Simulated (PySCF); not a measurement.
**Assignment exercise: C$_{3}$H$_{4}$F$_{3}$NO**

Mapped SMILES: `[CH3:1][NH:2][C:3](=[O:4])[C:5]([F:6])([F:7])[F:8]`. Each H is labelled by its parent atom.

PySCF 2.14.0 with density-fitted response routines calculation with NMR shieldings at PBE0/pcSseg-1/GIAO and geometry from GFN2-xTB; single conformer, equivalent nuclei averaged, non-relativistic, gas phase.

Chemical shifts δ = σref − σ; 13C (σref 186.93) and 1H (σref 31.72) against TMS, all at this level.

(1) Assign these signals to the numbered atoms. 13C{1H} NMR (computed): δ 159.5 (C), 126.3 (C), 26.7 (CH3).

(2) Assign these signals to the numbered atoms. 1H NMR (500 MHz, computed): δ 5.00 (br, 1H), 3.20 (d, 3H).

Results:

(1) 
| δ (ppm) | atoms | environment | reason |
| --- | --- | --- | --- |
| 159.5 | C3 | amide carbonyl carbon | lone-pair donation from the attached heteroatom keeps it upfield of a ketone carbonyl |
| 126.3 | C5 | CF3 carbon | 3 electronegative neighbours deshield it |
| 26.7 | C1 | methyl carbon bonded to N | the inductive effect lowers its shielding |

(2) 
| δ (ppm) | atoms | environment | reason |
| --- | --- | --- | --- |
| 5.00 | H(N2) | hydrogen on an amide-type nitrogen | labile proton, position sensitive to the medium |
| 3.20 | H(C1) | hydrogen on a methyl carbon bonded to N | its carbon carries N, which withdraws density |

The OH or NH signal is concentration- and solvent-dependent in practice; the value given is the gas-phase one. Amide-type NH protons are broadened by 14N but still split neighbouring CH signals. Splittings by 19F in the carbon and heteronuclear signals aren't shown, as no couplings were computed. Shifts are as computed. Against solution values, carbons near 30 ppm lie about +3 ppm off and those near 130 ppm about +5 ppm. Of 1211 compounds with measured shifts, 218 miss one by over three times the rms of a fit or turn the order of signals round; such compounds aren't used in these exercises. The C=O carbon of an acid or of an amide with N–H lies up to 10 ppm further downfield in solution, through hydrogen bonding that the calculation lacks.

Timing: the PBE0/pcSseg-1 NMR shielding run behind this (12 atoms in its input) needed 17 s of wall time on one thread (processor not recorded).
